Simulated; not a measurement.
Reactions of CH4AlClFN, SMILES `C[NH][Al]([F])[Cl]`.

Isolated molecules relaxed with PBE0-D4/def2-TZVP; ΔE leaves out vibrations. CCSD(T)/CBS is the MP2 limit (def2-TZVPP, def2-QZVPP) plus CCSD(T) − MP2 in def2-TZVPP, frozen cores. This one scheme is used for every species, atoms too. DFT in def2-TZVPP. Open shells (•) are unrestricted, without spin–orbit coupling. Spin–orbit coupling would lower the free atoms: a little for Al, C, Cl, F. Bonds to Br are less sure, by a few kJ/mol each and by 10 to 20 or more in all where they break to atoms, as the def2 sets lack core-valence functions. Scalar relativity is left out up to krypton. Each species was taken in one conformer, which may not be the lowest.

| reaction | CCSD(T)/CBS(def2) (kcal/mol) |
| --- | --- |
| `C[NH][Al]([F])[Cl]` + H₂O → `C[NH][Al]([OH])[F]` + HCl | 7.2 |
| `C[NH][Al]([F])[Cl]` → Al• + C• + Cl• + F• + 4 H• + N• | 811.2 |
| `C[NH][Al]([F])[Cl]` + CH₃SH → `C[S][Al]([F])[Cl]` + CH₃NH₂ | -3.1 |
| `C[NH][Al]([F])[Cl]` + HBr → `C[NH][Al]([F])[Br]` + HCl | -0.2 |
| `C[NH][Al]([F])[Cl]` + H–F → `[F][Al]([F])[Cl]` + CH₃NH₂ | -19.1 |
| `C[NH][Al]([F])[Cl]` + `N=C=O` → `O=C=[N][Al]([F])[Cl]` + CH₃NH₂ | ? |
| `C[NH][Al]([F])[Cl]` + `O[Si](O)(O)O` → `O[Si](O)(O)[O][Al]([F])[Cl]` + CH₃NH₂ | -14.8 |
| `C[NH][Al]([F])[Cl]` + H₂ → `C[NH][AlH][Cl]` + H–F | ? |
| `C[NH][Al]([F])[Cl]` + H₂ → `C[NH][AlH][F]` + HCl | ? |
| `C[NH][Al]([F])[Cl]` + `N[SiH](O)Br` → `CN[SiH](O)Br` + `[NH2][Al]([F])[Cl]` | -0.8 |

Task: Fill in the missing values. (Estimate.)

Result: Computed: `C[NH][Al]([F])[Cl]` + `N=C=O` → `O=C=[N][Al]([F])[Cl]` + CH₃NH₂: -10.5 kcal/mol; `C[NH][Al]([F])[Cl]` + H₂ → `C[NH][AlH][Cl]` + H–F: +37.7 kcal/mol; `C[NH][Al]([F])[Cl]` + H₂ → `C[NH][AlH][F]` + HCl: +33.8 kcal/mol.

Largest T1 diagnostic: 0.018, for Al•.

Wall-clock times of runs on species here (2 to 11 atoms): PBE0-D4/def2-TZVPP single point (21 runs), 0.05 to 15 s each on 2 to 4 threads; PBE0-D4/def2-TZVP vibrational analysis (19 runs), 0.15 s to 4.2 min each on 2 to 4 threads, plus one NVIDIA H100 GPU for one of the runs. They ran on various AMD EPYC, Arm Neoverse and Intel Xeon processors (where recorded). Some hosts and some GPUs were shared, and the program was a development build.
